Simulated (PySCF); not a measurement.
Species: C8H7Cl.
Atom-mapped SMILES: `[CH3:1][C:2]#[C:3][C:4]1=[CH:5][CH2:6][C:7]([Cl:8])=[CH:9]1`

Structure used (GFN2-xTB), in Å, numbered top down from 1:
```
atom  x, y, z in Å
C1    -3.6505   -0.6404   -0.0362
C2    -2.2345   -0.3740    0.0623
C3    -1.0577   -0.1389    0.1503
C4     0.3262    0.1034    0.2413
C5     0.9396    1.2253    0.6762
C6     2.4193    1.0492    0.6061
C7     2.5413   -0.3398    0.0657
Cl8    4.0670   -1.0650   -0.2182
C9     1.3333   -0.8790   -0.1418
H10   -4.1767   -0.1776    0.7986
H11   -4.0414   -0.2323   -0.9685
H12   -3.8315   -1.7150   -0.0186
H13    0.4665    2.1236    1.0259
H14    2.8930    1.1442    1.5856
H15    2.8913    1.7827   -0.0512
H16    1.1072   -1.8574   -0.5215
```

NICS is the negative of the GIAO shielding at a point without a nucleus: at the ring centre (0) and 1 Å above and below it (1); zz is the component along the ring normal. Level: GIAO PBE0/pcSseg-1 (PySCF, non-relativistic, gas phase) on the GFN2-xTB geometry, one conformer.

Ring bond lengths (Å), with Mayer bond orders in brackets: C4–C5 1.351 (1.70), C5–C6 1.492 (1.06), C6–C7 1.495 (1.03), C7–C9 1.339 (1.68), C9–C4 1.458 (1.10).

Question: Give the NICS values of each ring in ppm.

Answer: 
```
          ring                                                    type  NICS(0)  NICS(1), two faces  NICS(1)zz, two faces  rms pucker (Å)  centre to ring atoms, mean (Å)
C4–C5–C6–C7–C9  5-membered carbocycle; formal bonds 2 double, 3 single     -3.8         -5.0 / -5.0           -8.3 / -8.3            0.00                            1.21
```

Question: What can be read from them?

Answer: 
- C4–C5–C6–C7–C9: mean NICS(1)zz -8.3 ppm, shielded. C6 has four or more neighbours, and the NICS criterion for π rings isn't applied.

Time and hardware: the PBE0/pcSseg-1 NMR shielding run behind this (16 atoms in its input) took 38 s on one thread of Intel Xeon Platinum 8488C, with a peak memory of 0.85 GiB. The host was shared with other jobs, which can slow a run.
